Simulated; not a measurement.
**Nudged elastic band run: ClF₂GeH₂**

The input (input.yaml):

```yaml
crystal:
  periodic: [false, false, false]
  atoms:
    - { symbol: Ge, position_ang: [0.248777, 0.428946, 0.333672] }
    - { symbol: Cl, position_ang: [-1.066603, -1.842364, 3.148459] }
    - { symbol: H, position_ang: [1.728016, 0.34495, -0.036866] }
    - { symbol: H, position_ang: [-0.559679, 1.669775, -0.039497] }
    - { symbol: F, position_ang: [-0.551081, -0.953508, -0.318541] }
    - { symbol: F, position_ang: [0.140868, 0.246101, 2.060972] }
magnetization:
  spin_polarized: true
  initial_magnetization: 1
basis:
  gaussian: { orbitals: def2-SVP }
hamiltonian:
  xc: pbe0
  dispersion: d4
neb:
  order_check: false
  images: 5
  f_tol: 0.05
  max_iterations: 60
  final_atoms:
    - { symbol: Ge, position_ang: [0.09627435, 0.39085398, 0.37725378] }
    - { symbol: Cl, position_ang: [-0.04171583, -1.81556774, 3.08117385] }
    - { symbol: H, position_ang: [1.48741363, -0.19004633, 0.60523434] }
    - { symbol: H, position_ang: [-0.048867, 1.79581353, -0.20475203] }
    - { symbol: F, position_ang: [-0.81017683, -0.69310623, -0.6154795] }
    - { symbol: F, position_ang: [-0.74263033, 0.4059528, 1.90476855] }
  initial_path:
    images:
      - { positions_ang: [[0.248777, 0.428946, 0.333672], [-1.066603, -1.842364, 3.148459], [1.728016, 0.34495, -0.036866], [-0.559679, 1.669775, -0.039497], [-0.551081, -0.953508, -0.318541], [0.140868, 0.246101, 2.060972]] }
      - { positions_ang: [[0.20967858, 0.36129573, 0.2382224], [-0.79385632, -1.37058369, 2.89862526], [1.70360753, 0.34011737, -0.09784468], [-0.55153766, 1.64583017, -0.10019176], [-0.54644851, -0.94585798, -0.53549341], [-0.08114562, -0.13690161, 2.74488119]] }
      - { positions_ang: [[0.17058016, 0.29364546, 0.1427728], [-0.52110964, -0.89880338, 2.64879151], [1.67919906, 0.33528475, -0.15882335], [-0.54339632, 1.62188535, -0.16088652], [-0.54181603, -0.93820796, -0.75244582], [-0.30315924, -0.51990421, 3.42879038]] }
      - { positions_ang: [[0.13148174, 0.22599518, 0.0473232], [-0.24836296, -0.42702307, 2.39895777], [1.65479059, 0.33045212, -0.21980203], [-0.53525497, 1.59794052, -0.22158128], [-0.53718354, -0.93055794, -0.96939823], [-0.52517286, -0.90290682, 4.11269956]] }
      - { positions_ang: [[0.11974594, 0.28094811, 0.15730006], [-0.17948058, -0.88987129, 2.62636313], [1.59899827, 0.15695264, 0.0552101], [-0.37312565, 1.66389819, -0.21597153], [-0.6281813, -0.85140737, -0.85142532], [-0.59765869, -0.46662028, 3.37672256]] }
      - { positions_ang: [[0.10801015, 0.33590105, 0.26727692], [-0.1105982, -1.35271952, 2.85376849], [1.54320595, -0.01654685, 0.33022222], [-0.21099632, 1.72985586, -0.21036178], [-0.71917906, -0.7722568, -0.73345241], [-0.67014451, -0.03033374, 2.64074556]] }
      - { positions_ang: [[0.09627435, 0.39085398, 0.37725378], [-0.04171583, -1.81556774, 3.08117385], [1.48741363, -0.19004633, 0.60523434], [-0.048867, 1.79581353, -0.20475203], [-0.81017683, -0.69310623, -0.6154795], [-0.74263033, 0.4059528, 1.90476855]] }
```

Launched with:

```bash
$ dft run input.yaml --threads 4 --pin off --max-ram 5120MiB --backend cpu --events-out ev --progress --plain --runs-dir out
```

Output, in part (warnings, iteration lines):

```
NEB end point (image 0): max|allowed force component| = 4.580e-3 eV/Å (the criterion of neb.relax_end_points is 1.000e-2)
NEB end point (image 6): max|allowed force component| = 2.730e-2 eV/Å (the criterion of neb.relax_end_points is 1.000e-2)
NEB iter   1: max|band force component| = 2.241e2 eV/Å  barrier→ = 52.3902 eV  barrier← = 52.4246 eV  Δτ_max = 0.1991 Å  (401 SCF iters)
NEB iter   2: max|band force component| = 5.447e1 eV/Å  barrier→ = 14.8021 eV  barrier← = 14.8366 eV  Δτ_max = 0.2000 Å  (181 SCF iters)
NEB iter   3: max|band force component| = 3.297e1 eV/Å  barrier→ = 9.8769 eV  barrier← = 9.9114 eV  Δτ_max = 0.1993 Å  (194 SCF iters)
NEB iter   4: max|band force component| = 1.489e1 eV/Å  barrier→ = 5.6789 eV  barrier← = 5.7133 eV  Δτ_max = 0.1978 Å  (193 SCF iters)
NEB iter   5: max|band force component| = 6.864e0 eV/Å  barrier→ = 4.0286 eV  barrier← = 4.0631 eV  Δτ_max = 0.1944 Å  (197 SCF iters)
NEB iter   6: max|band force component| = 2.699e0 eV/Å  barrier→ = 3.3784 eV  barrier← = 3.4129 eV  Δτ_max = 0.1944 Å  (193 SCF iters)
NEB iter   7: max|band force component| = 1.003e0 eV/Å  barrier→ = 3.2546 eV  barrier← = 3.2891 eV  Δτ_max = 0.1926 Å  (197 SCF iters)
NEB iter   8: max|band force component| = 8.732e-1 eV/Å  barrier→ = 3.2496 eV  barrier← = 3.2841 eV  Δτ_max = 0.2000 Å  (215 SCF iters)
NEB iter   9: max|band force component| = 7.486e-1 eV/Å  barrier→ = 3.2413 eV  barrier← = 3.2758 eV  Δτ_max = 0.1954 Å  (204 SCF iters)
NEB iter  10: max|band force component| = 5.685e-1 eV/Å  barrier→ = 3.2021 eV  barrier← = 3.2365 eV  Δτ_max = 0.1978 Å  (206 SCF iters)
NEB iter  11: max|band force component| = 5.484e-1 eV/Å  barrier→ = 3.1964 eV  barrier← = 3.2309 eV  Δτ_max = 0.1979 Å  (209 SCF iters)
NEB iter  12: max|band force component| = 9.913e-1 eV/Å  barrier→ = 3.1956 eV  barrier← = 3.2301 eV  Δτ_max = 0.1731 Å  (252 SCF iters)
NEB iter  13: max|band force component| = 7.954e-1 eV/Å  barrier→ = 3.1955 eV  barrier← = 3.2299 eV  Δτ_max = 0.2000 Å  (265 SCF iters)
NEB iter  14: max|band force component| = 8.540e-1 eV/Å  barrier→ = 3.1929 eV  barrier← = 3.2274 eV  Δτ_max = 0.2000 Å  (283 SCF iters)
NEB iter  15: max|band force component| = 7.648e-1 eV/Å  barrier→ = 3.1906 eV  barrier← = 3.2251 eV  Δτ_max = 0.2000 Å  (293 SCF iters)
NEB iter  16: max|band force component| = 9.993e-1 eV/Å  barrier→ = 3.1818 eV  barrier← = 3.2163 eV  Δτ_max = 0.2000 Å  (289 SCF iters)
NEB iter  17: max|band force component| = 9.114e-1 eV/Å  barrier→ = 3.1793 eV  barrier← = 3.2138 eV  Δτ_max = 0.2000 Å  (309 SCF iters)
NEB iter  18: max|band force component| = 9.768e-1 eV/Å  barrier→ = 3.1800 eV  barrier← = 3.2145 eV  Δτ_max = 0.1987 Å  (329 SCF iters)
NEB iter  19: max|band force component| = 6.609e-1 eV/Å  barrier→ = 3.1807 eV  barrier← = 3.2152 eV  Δτ_max = 0.1831 Å  (299 SCF iters)
NEB iter  20: max|band force component| = 4.951e-1 eV/Å  barrier→ = 3.1816 eV  barrier← = 3.2161 eV  CI = image 5  Δτ_max = 0.1870 Å  (276 SCF iters)
NEB iter  21: max|band force component| = 5.497e-1 eV/Å  barrier→ = 3.1850 eV  barrier← = 3.2195 eV  CI = image 1  Δτ_max = 0.2000 Å  (336 SCF iters)
NEB iter  22: max|band force component| = 8.005e-1 eV/Å  barrier→ = 3.1923 eV  barrier← = 3.2268 eV  CI = image 1  Δτ_max = 0.1936 Å  (322 SCF iters)
NEB iter  23: max|band force component| = 9.944e-1 eV/Å  barrier→ = 3.1950 eV  barrier← = 3.2295 eV  CI = image 1  Δτ_max = 0.1865 Å  (346 SCF iters)
NEB iter  24: max|band force component| = 7.901e-1 eV/Å  barrier→ = 3.1957 eV  barrier← = 3.2301 eV  CI = image 1  Δτ_max = 0.1524 Å  (278 SCF iters)
NEB iter  25: max|band force component| = 9.601e-1 eV/Å  barrier→ = 3.1949 eV  barrier← = 3.2294 eV  CI = image 1  Δτ_max = 0.1957 Å  (283 SCF iters)
NEB iter  26: max|band force component| = 7.020e-1 eV/Å  barrier→ = 3.1947 eV  barrier← = 3.2291 eV  CI = image 1  Δτ_max = 0.1993 Å  (371 SCF iters)
NEB iter  27: max|band force component| = 7.257e-1 eV/Å  barrier→ = 3.1939 eV  barrier← = 3.2283 eV  CI = image 1  Δτ_max = 0.2000 Å  (278 SCF iters)
NEB iter  28: max|band force component| = 4.531e-1 eV/Å  barrier→ = 3.1929 eV  barrier← = 3.2274 eV  CI = image 1  Δτ_max = 0.1994 Å  (317 SCF iters)
NEB iter  29: max|band force component| = 2.608e-1 eV/Å  barrier→ = 3.1911 eV  barrier← = 3.2256 eV  CI = image 1  Δτ_max = 0.1992 Å  (288 SCF iters)
NEB iter  30: max|band force component| = 2.641e-1 eV/Å  barrier→ = 3.1889 eV  barrier← = 3.2234 eV  CI = image 1  Δτ_max = 0.1000 Å  (277 SCF iters)
NEB iter  31: max|band force component| = 1.337e-1 eV/Å  barrier→ = 3.1855 eV  barrier← = 3.2199 eV  CI = image 1  Δτ_max = 0.1947 Å  (333 SCF iters)
NEB iter  32: max|band force component| = 2.398e0 eV/Å  barrier→ = 3.1900 eV  barrier← = 3.2244 eV  CI = image 5  Δτ_max = 0.0986 Å  (344 SCF iters)
NEB iter  33: max|band force component| = 2.425e0 eV/Å  barrier→ = 3.1897 eV  barrier← = 3.2241 eV  CI = image 5  Δτ_max = 0.2000 Å  (490 SCF iters)
NEB iter  34: max|band force component| = 9.060e-1 eV/Å  barrier→ = 3.2240 eV  barrier← = 3.2585 eV  CI = image 1  Δτ_max = 0.1996 Å  (331 SCF iters)
NEB iter  35: max|band force component| = 5.795e-1 eV/Å  barrier→ = 3.2125 eV  barrier← = 3.2470 eV  CI = image 1  Δτ_max = 0.2000 Å  (338 SCF iters)
NEB iter  36: max|band force component| = 3.961e-1 eV/Å  barrier→ = 3.1942 eV  barrier← = 3.2287 eV  CI = image 1  Δτ_max = 0.2000 Å  (393 SCF iters)
NEB iter  37: max|band force component| = 2.543e0 eV/Å  barrier→ = 3.1975 eV  barrier← = 3.2320 eV  CI = image 5  Δτ_max = 0.1957 Å  (361 SCF iters)
NEB iter  38: max|band force component| = 4.482e-1 eV/Å  barrier→ = 3.2021 eV  barrier← = 3.2366 eV  CI = image 1  Δτ_max = 0.2000 Å  (478 SCF iters)
NEB iter  39: max|band force component| = 2.166e0 eV/Å  barrier→ = 3.2015 eV  barrier← = 3.2359 eV  CI = image 5  Δτ_max = 0.2000 Å  (284 SCF iters)
NEB iter  40: max|band force component| = 2.129e0 eV/Å  barrier→ = 3.2299 eV  barrier← = 3.2643 eV  CI = image 5  Δτ_max = 0.1978 Å  (371 SCF iters)
NEB iter  41: max|band force component| = 8.610e-1 eV/Å  barrier→ = 3.2539 eV  barrier← = 3.2883 eV  CI = image 1  Δτ_max = 0.2000 Å  (360 SCF iters)
NEB iter  42: max|band force component| = 6.652e-1 eV/Å  barrier→ = 3.2309 eV  barrier← = 3.2654 eV  CI = image 1  Δτ_max = 0.2000 Å  (322 SCF iters)
NEB iter  43: max|band force component| = 4.855e-1 eV/Å  barrier→ = 3.2057 eV  barrier← = 3.2402 eV  CI = image 1  Δτ_max = 0.2000 Å  (330 SCF iters)
NEB iter  44: max|band force component| = 8.021e-1 eV/Å  barrier→ = 3.2050 eV  barrier← = 3.2394 eV  CI = image 1  Δτ_max = 0.1017 Å  (332 SCF iters)
NEB iter  45: max|band force component| = 6.507e-1 eV/Å  barrier→ = 3.1967 eV  barrier← = 3.2311 eV  CI = image 1  Δτ_max = 0.2000 Å  (285 SCF iters)
NEB iter  46: max|band force component| = 1.963e0 eV/Å  barrier→ = 3.2099 eV  barrier← = 3.2444 eV  CI = image 5  Δτ_max = 0.1976 Å  (243 SCF iters)
NEB iter  47: max|band force component| = 4.848e-1 eV/Å  barrier→ = 3.2002 eV  barrier← = 3.2346 eV  CI = image 1  Δτ_max = 0.2000 Å  (283 SCF iters)
NEB iter  48: max|band force component| = 2.438e0 eV/Å  barrier→ = 3.2057 eV  barrier← = 3.2401 eV  CI = image 5  Δτ_max = 0.1996 Å  (338 SCF iters)
NEB iter  49: max|band force component| = 7.852e-1 eV/Å  barrier→ = 3.2362 eV  barrier← = 3.2707 eV  CI = image 1  Δτ_max = 0.2000 Å  (365 SCF iters)
NEB iter  50: max|band force component| = 6.112e-1 eV/Å  barrier→ = 3.2108 eV  barrier← = 3.2453 eV  CI = image 1  Δτ_max = 0.2000 Å  (355 SCF iters)
NEB iter  51: max|band force component| = 4.417e0 eV/Å  barrier→ = 3.2623 eV  barrier← = 3.2968 eV  CI = image 4  Δτ_max = 0.1958 Å  (324 SCF iters)
NEB iter  52: max|band force component| = 1.506e0 eV/Å  barrier→ = 3.3717 eV  barrier← = 3.4062 eV  CI = image 1  Δτ_max = 0.2000 Å  (292 SCF iters)
NEB iter  53: max|band force component| = 8.856e-1 eV/Å  barrier→ = 3.2460 eV  barrier← = 3.2804 eV  CI = image 1  Δτ_max = 0.1996 Å  (361 SCF iters)
NEB iter  54: max|band force component| = 4.656e-1 eV/Å  barrier→ = 3.1951 eV  barrier← = 3.2296 eV  CI = image 1  Δτ_max = 0.1979 Å  (369 SCF iters)
NEB iter  55: max|band force component| = 4.034e-1 eV/Å  barrier→ = 3.1887 eV  barrier← = 3.2231 eV  CI = image 1  Δτ_max = 0.1007 Å  (343 SCF iters)
NEB iter  56: max|band force component| = 2.801e-1 eV/Å  barrier→ = 3.1838 eV  barrier← = 3.2183 eV  CI = image 1  Δτ_max = 0.0502 Å  (334 SCF iters)
NEB iter  57: max|band force component| = 3.932e0 eV/Å  barrier→ = 3.1842 eV  barrier← = 3.2186 eV  CI = image 5  Δτ_max = 0.1002 Å  (358 SCF iters)
NEB iter  58: max|band force component| = 5.171e-1 eV/Å  barrier→ = 3.1981 eV  barrier← = 3.2325 eV  CI = image 1  Δτ_max = 0.1267 Å  (334 SCF iters)
NEB iter  59: max|band force component| = 4.207e0 eV/Å  barrier→ = 3.1850 eV  barrier← = 3.2195 eV  CI = image 5  Δτ_max = 0.1999 Å  (470 SCF iters)
NEB iter  60: max|band force component| = 1.014e0 eV/Å  barrier→ = 3.2429 eV  barrier← = 3.2774 eV  CI = image 1  Δτ_max = 0.1851 Å  (440 SCF iters)
Error: NEB band did not converge after 60 iterations: max|band force component| = 1.01e0 eV/Å (threshold 5.0e-2); raise `neb.max_iterations` in a new run, which can start from the last band evaluated (`neb.initial_path`, with `crystal.atoms` and `neb.final_atoms` set to its first and last images), …
```

It did not converge within its limit. The band didn't meet its force threshold, so its energies are provisional: the largest band force was still 1.01 eV/Å, and over the last iterations the top moved between 3.19 and 3.24 eV. Neighbouring images lie up to 3.4 Å apart, so the band is torn or far too coarse.

Final band:

```tsv
image	path coordinate (Å)	energy (eV)
0	0.00	0.00
1	2.12	3.24
2	5.52	3.03
3	8.92	1.35
4	12.32	3.03
5	15.72	3.20
6	18.89	-0.03
```

Time of the run: 15 min on 4 threads of Arm Neoverse V1 (shared host), peak memory 0.4 GiB.
